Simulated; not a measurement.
Reactions of F$_{2}$H$_{4}$Si$_{2}$ (`F[SiH](F)[SiH3]`).

Program: an electronic-structure code. Geometries: PBE0-D4/def2-TZVP. ΔE: electronic, gas phase. CCSD(T)/CBS adds triple-zeta CCSD(T) − MP2 to the extrapolated MP2 energy (def2 sets, frozen cores). This one scheme is used for every species. Functionals use def2-TZVPP. For Br, Ga outer-core shells are correlated without core-valence functions, which leaves a few kJ/mol of doubt a bond. Scalar relativity is left out up to krypton. One conformer a species, not always the lowest.

| reaction | CCSD(T)/CBS(def2) (eV) |
| --- | --- |
| `F[SiH](F)[SiH3]` + `C=N[SiH](N)O` → `C=N[SiH](N)[SiH3]` + `O[SiH](F)F` | -0.18 |
| `F[SiH](F)[SiH3]` + `[OH][Ga]([F])[O][SiH3]` → `F[SiH]([SiH3])O[SiH3]` + `[OH][Ga]([F])[F]` | 0.18 |
| `F[SiH](F)[SiH3]` + `O[SiH](Br)O[SiH3]` → `[SiH3]O[SiH](Br)O[SiH3]` + `F[SiH2]F` | ? |
| `F[SiH](F)[SiH3]` + `O[Si]O` → `O[Si]O[SiH3]` + `F[SiH2]F` | -1.13 |
| `F[SiH](F)[SiH3]` + `CC(C)S` → `CC(C)[SiH](F)F` + `[SiH3]S` | -1.13 |
| `F[SiH](F)[SiH3]` + `[OH][AlH2]` → `[AlH2][O][SiH3]` + `F[SiH2]F` | -1.24 |
| `F[SiH](F)[SiH3]` + `OCS` → `OCS[SiH3]` + `F[SiH2]F` | ? |
| `F[SiH](F)[SiH3]` + `CN(C)[SiH]` → `F[SiH2][SiH3]` + `CN(C)[Si]F` | ? |
| `F[SiH](F)[SiH3]` + `NBO` → `NBO[SiH3]` + `F[SiH2]F` | -1.05 |

Q: Fill in the missing values. (An estimate is asked.)

A: The calculation gave: `F[SiH](F)[SiH3]` + `O[SiH](Br)O[SiH3]` → `[SiH3]O[SiH](Br)O[SiH3]` + `F[SiH2]F`: -1.22 eV; `F[SiH](F)[SiH3]` + `OCS` → `OCS[SiH3]` + `F[SiH2]F`: -0.76 eV; `F[SiH](F)[SiH3]` + `CN(C)[SiH]` → `F[SiH2][SiH3]` + `CN(C)[Si]F`: -0.29 eV.

Largest T1 diagnostic: 0.015, for `CN(C)[SiH]`.

Wall-clock times of runs on species here (5 to 14 atoms): PBE0-D4/def2-TZVPP single point (24 runs), 0.6 to 12 s each on 2 to 4 threads, plus one NVIDIA H100 GPU for 2 of the runs; PBE0-D4/def2-TZVP vibrational analysis (21 runs), 4.1 s to 3.5 min each on 2 to 4 threads, plus one NVIDIA H100 GPU for one of the runs. They ran on various AMD EPYC, Arm Neoverse and Intel Xeon processors (where recorded). Some hosts and some GPUs were shared, and the program was a development build.
